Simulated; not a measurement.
A set of 12 reactions (ligand exchange), with CCSD(T)/CBS values in kJ/mol:

```
                                                                                                reaction      ΔE
                                             `[OH][GeH]([Cl])[Cl]` + H₂Se → `[Cl][GeH]([Cl])[SeH]` + H₂O   -22.2
                                                              `[F][GeH2][I]` + H–F → `[F][GeH2][F]` + HI    19.6
                                      `BCO[SiH2][AlH2]` + `[OH][GaH2]` → `[AlH2][O][GaH2]` + `BCO[SiH3]`  -166.8
                                 `F[SiH2][SnH3]` + `O[SiH2][SiH3]` → `[SiH3][SiH2][O][SnH3]` + `F[SiH3]`   -24.0
                                    `OC(O)(F)[SiH3]` + `C[O][AlH][SH]` → `C[O][AlH][S][SiH3]` + `OC(O)F`   -94.8
`[OH][Ge]([GeH3])([GeH3])[GeH3]` + `N=C1O[SiH2]1` → `[GeH3]/[N]=C1\O[SiH2]1` + `[OH][GeH]([GeH3])[GeH3]`    28.0
                                        `B[SiH](C)C` + `[SiH3]N[SiH3]` → `BN([SiH3])[SiH3]` + `C[SiH2]C`  -155.3
                                                 `C[O][Ga]([OH])[Br]` + HCl → `C[O][Ga]([OH])[Cl]` + HBr    13.1
                                                               `CB[SiH2]S` + `OCF` → `FCOB[SiH2]S` + CH₄  -128.6
                                                         `O=CO[SiH2][SiH3]` + NH₃ → `N[SiH2]OC=O` + SiH₄   -66.5
                                           `C=[CH][AlH][CH2][SiH3]` + H–F → `C=[CH][AlH][F]` + `C[SiH3]`  -178.7
                                               `O=C=[N][AlH2]` + `NC(O)=S` → `NC(=S)[O][AlH2]` + `N=C=O`    40.3
```

Gas-phase electronic energies from the program, PBE0-D4/def2-TZVP geometries. CBS: MP2 limit from def2 TZ/QZ plus the TZ coupled-cluster correction, frozen cores. This one scheme is used for every species. DFT in def2-TZVPP. B3LYP here is the variant with VWN-RPA as its local correlation; programs differ in this. def2 core potentials past Kr. For Br, Ga, Ge, I, Se, Sn outer-core shells are correlated without core-valence functions, which leaves a few kJ/mol of doubt a bond. Scalar relativity is left out up to krypton. One conformer a species, not always the lowest.

Task: Give the mean, mean absolute and largest difference (level minus CCSD(T)/CBS, kJ/mol) for: PBE-D4, r2SCAN-D4, B3LYP-D4, ωB97X-V, B2PLYP, PBE, r2SCAN, PBE0, MP2/def2-TZVPP, CCSD(T)/def2-TZVPP, HF/def2-QZVPP, SCS-MP2/def2-QZVPP, MP2/CBS(def2), CCSD/CBS(def2). (Estimate.)

Result: the program gave:
| level | mean | mean absolute | largest |
| --- | --- | --- | --- |
| PBE-D4 | 7.7 | 8.7 | 27.1 |
| r2SCAN-D4 | 1.2 | 3.8 | 9.3 |
| B3LYP-D4 | -1.1 | 3.0 | -7.4 |
| ωB97X-V | 0.0 | 4.2 | -12.6 |
| B2PLYP | -3.9 | 6.1 | -14.7 |
| PBE | 7.1 | 8.4 | 24.9 |
| r2SCAN | 1.0 | 4.2 | 10.0 |
| PBE0 | 5.5 | 6.1 | 20.7 |
| MP2/def2-TZVPP | -4.0 | 5.1 | -14.4 |
| CCSD(T)/def2-TZVPP | -1.4 | 3.0 | -10.7 |
| HF/def2-QZVPP | -10.1 | 15.8 | -29.1 |
| SCS-MP2/def2-QZVPP | -5.6 | 6.8 | -15.8 |
| MP2/CBS(def2) | -2.7 | 4.7 | -11.4 |
| CCSD/CBS(def2) | -0.5 | 1.8 | -4.1 |

The largest T1 diagnostic in the set is 0.018, for `N=C=O` (customary mark 0.02).

CCSD(T)/CBS is a level of theory with its own doubt, and the functionals carry their triple-zeta basis error, so these figures describe this set and don't rank the functionals.

Wall-clock times of runs on species here (2 to 15 atoms): PBE-D4/def2-TZVPP single point (47 runs), 0.2 to 15 s each on 2 to 4 threads, plus one NVIDIA H100 GPU for 2 of the runs; B3LYP-D4/def2-TZVPP single point (47 runs), 0.25 to 30 s each on 2 to 4 threads, plus one NVIDIA H100 GPU for 2 of the runs; wB97X-V/def2-TZVPP single point (47 runs), 0.4 to 42 s each on 2 to 4 threads, plus one NVIDIA H100 GPU for 2 of the runs; CCSD(T)/def2-QZVPP single point (14 runs), 0.75 to 28 s each on 2 threads, plus one NVIDIA H100 GPU for 3 of the runs; PBE0-D4/def2-TZVP relaxation (47 runs), 0.65 to 78 s each on 2 to 4 threads, plus one NVIDIA H100 GPU for 5 of the runs; PBE0-D4/def2-TZVP vibrational analysis (36 runs), 0.8 s to 9.2 min each on 2 to 4 threads, plus one NVIDIA H100 GPU for 2 of the runs. They ran on various AMD EPYC, Arm Neoverse and Intel Xeon processors (where recorded). Some hosts and some GPUs were shared, so the times are rough. The program was a development build.
